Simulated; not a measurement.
Here is a job for the program.
Input:
```yaml
crystal:
  periodic: [false, false, false]
  atoms:
    - {symbol: C, position_ang: [-1.89223601, -0.24806103, 0.13597528]}
    - {symbol: C, position_ang: [-0.54241439, 0.34178157, 0.24412449]}
    - {symbol: C, position_ang: [0.62947001, -0.25810594, -0.42893963]}
    - {symbol: O, position_ang: [1.86541480, 0.25467953, 0.01563737]}
    - {symbol: H, position_ang: [-1.84030574, -1.27945500, -0.20679639]}
    - {symbol: H, position_ang: [-2.41001552, -0.21770240, 1.09700624]}
    - {symbol: H, position_ang: [-2.51798949, 0.31056854, -0.57048766]}
    - {symbol: H, position_ang: [-0.42574496, 1.31068765, 0.69919261]}
    - {symbol: H, position_ang: [0.60646553, -1.35835618, -0.31618966]}
    - {symbol: H, position_ang: [0.62082017, -0.05639144, -1.51388513]}
    - {symbol: H, position_ang: [1.87453379, 0.23952489, 0.97910034]}
basis:
  gaussian:
    orbitals: 6-311G__.json
    fitting: {mean_field: cc-pVTZ-JKFIT, correlation: cc-pVTZ-RIFIT}
magnetization: {spin_polarized: true, initial_magnetization: 1}
correlation: {method: ccsd_t}
```
The basis file holds 6-311G** in the JSON format of the Basis Set Exchange.

Question: Give the total energy at the level CCSD(T)/6-311G**.

Answer: -5258.1115 eV

Question: Predict the T1 diagnostic from CCSD(T)/6-311G**.

Answer: 0.011

Question: Give the number of basis functions at the level CCSD(T)/6-311G**.

Answer: 114

Question: What is the computed coupled-cluster correlation energy (without the perturbative part) (CCSD(T)/6-311G**)?

Answer: -0.6735 Eh

Question: Estimate the SCF-reference <S^2> that CCSD(T)/6-311G** returns for this input.

Answer: 0.764

Question: Give the MP2 correlation energy at the level CCSD(T)/6-311G**.

Answer: -0.6270 Eh

Question: Roughly what does it cost on one core?

Answer: about 70 core-seconds (a rough figure).
